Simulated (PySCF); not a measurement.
Dipole response of Po³⁺ (polonium, charge +3)

[Xe] 4f14 5d10 6s2 6p1, 2P determinant. Computed with PySCF 2.14 in aug-cc-pwCVTZ-PP with ECP60MDF (8s7p6d4f1g, 96 functions), with scalar relativity through the core potential. Coupled (time-dependent) response in atomic units; α is the mean over directions.

| method | mean α (bohr³) | α xx, yy, zz | C₆ (like pair) | S(−4) |
| --- | --- | --- | --- | --- |
| TPSS | 11.06 | 10.70, 11.78, 10.70 | 72.74 | 27.10 |
| PW91 | 10.88 | 10.50, 11.63, 10.50 | 70.93 | 26.45 |

S(−4) is the Cauchy moment in α(ω) = α(0) + S(−4) ω² + …

Spin-orbit coupling is absent.

α(iu) at TPSS:

```csv
u (hartree),α(iu) (bohr³)
0,11.06
0.0500,10.99
0.100,10.80
0.200,10.10
0.300,9.158
0.500,7.246
0.750,5.441
1.00,4.256
1.50,2.890
2.00,2.132
3.00,1.310
5.00,0.6292
```

A single London oscillator, α(iu) = α/(1 + u²/ω²), gives C₆ = (3/4) ω α². Matching the computed C₆ needs ω = 4 × 72.74 / (3 × 11.06²) = 0.793 hartree.

For an ion, C₆ is the dispersion term alone; charge-induced terms of lower order in 1/R come first.

The components differ because the open shell of this determinant is not spherical; for a pure term their mean is the scalar polarisability.

Energies and moments cover only the electrons outside the core potential. Spin-orbit coupling, absent here, splits the open shell strongly.
